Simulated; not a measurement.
All-electron atom: the actinium ion Ac12+ in [Xe] 4f14 5d9 (the NIST ground configuration). All-electron calculation, non-relativistic Kohn-Sham, LDA (Slater exchange, Perdew-Wang correlation), spin-unpolarised, spherical densities, point nucleus; relativity is left out, which matters for an element this heavy. Program: a radial shooting solver on a logarithmic mesh with Libxc functionals.

Radial electron density D(r) = 4 pi r^2 rho(r):

```
   r/bohr * D(r) (the largest magnitude, 163, reaches the edge; | marks zero)
0.0008699 |*
  0.00116 | *
 0.001547 |   *
 0.002064 |     *
 0.002753 |         *
 0.003672 |              *
 0.004897 |                     *
 0.006531 |                            *
 0.008711 |                                  *
  0.01162 |                                      *
   0.0155 |                                     *
  0.02067 |                                   *
  0.02757 |                                     *
  0.03677 |                                              *
  0.04904 |                                                      *
  0.06489 |                                                   *
  0.08654 |                                              *
   0.1154 |                                                   *
    0.154 |                                                 *
   0.2053 |                                   *
   0.2739 |                                   *
   0.3653 |                                   *
   0.4872 |                  *
   0.6498 |          *
   0.8667 |        *
    1.156 |   *
    1.542 |*
    2.056 *
    2.743 *
```

D(r) has 4 maxima, at r = 0.0128, 0.0523, 0.131, 0.319 bohr, and minima at 0.0217, 0.0872, 0.233 bohr, inside which lie 1.91, 11.41, 30.85 electrons.

Timing: the run behind this took 0.17 s of wall time on one thread (processor not recorded).
